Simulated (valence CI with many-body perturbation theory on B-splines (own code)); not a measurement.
At⁵³⁺: key properties

Level of theory: relativistic CI+MBPT: four valence electrons over a frozen Dirac-Fock core [Ar] 3d10, a basis of 11 s, 11 p, 9 d, 7 f, 5 g, 2 h, 1 i functions for each j, with the one-electron correlation potential Σ1 (screened to all orders), the two-electron term Σ2, the three-electron term Σ3, Breit, model QED; selected single and double excitations, second order for the rest (own B-spline code, finite nucleus).

The last digits are not significant, and no measured levels were compared; by estimate large intervals hold to a few tenths of a per cent, small ones and those within an open d or f shell to about a per cent.

Levels are named by their leading jj configuration (3d3/2^4 stands for four electrons in 3d with j = 3/2), which in mixed levels can hold well under half, so a name can repeat and another be missing.

Rates and lifetimes use the calculated energies. Strong lines usually hold to 10 to 20 %, long lifetimes can be off by a factor of two.

(1) What is the ground level?

(2) Among levels below 811.60 eV, which E1 lines absorb most strongly from the ground level?

(3) Name the longest-lived excited levels whose lifetime is computed, and their main decay.

(4) How well does LS coupling describe the low levels?

(5) What is the ionisation energy?

Answers

(1) (4s^2 4p1/2^2) J=0, composition 69 % 4s2 4p2 3P + 31 % 4s2 4p2 1S.

(2) to (4s^2 4p1/2 4d3/2) J=1 at 3.005 nm, f = 1.77; to (4s 4p1/2^2 4p3/2) J=1 at 3.637 nm, f = 0.625; to (4s 4p1/2 4p3/2^2) J=1 at 2.284 nm, f = 0.00124.

(3) (4s^2 4p1/2 4p3/2) J=2 at 202.40 eV lives 350 ns, mostly by E2 to (4s^2 4p1/2^2) J=0; (4s^2 4p1/2 4p3/2) J=1 at 197.20 eV lives 20.9 ns, mostly by M1 to (4s^2 4p1/2^2) J=0; (4s^2 4p3/2 4d5/2) J=4 at 636.34 eV lives 15.6 ns, mostly by M1 to (4s^2 4p1/2 4d5/2) J=3.

(4) Among the lowest 20 levels the leading LS term, summed over configurations, holds 59 % on average. For single configurations the figures are 58 % in LS and 97 % in jj coupling. Terms mix most in the J = 2 level at 521.59 eV, where the leading one holds 30 %.

(5) 3314.3 eV; NIST lists 3312 ± 5 eV (theoretical).

Timing: the calculation behind this needed 5.5 min of wall time on one thread of Intel Xeon Platinum 8259CL (Skylake/Cascade Lake). The host was shared, so the time is rough.
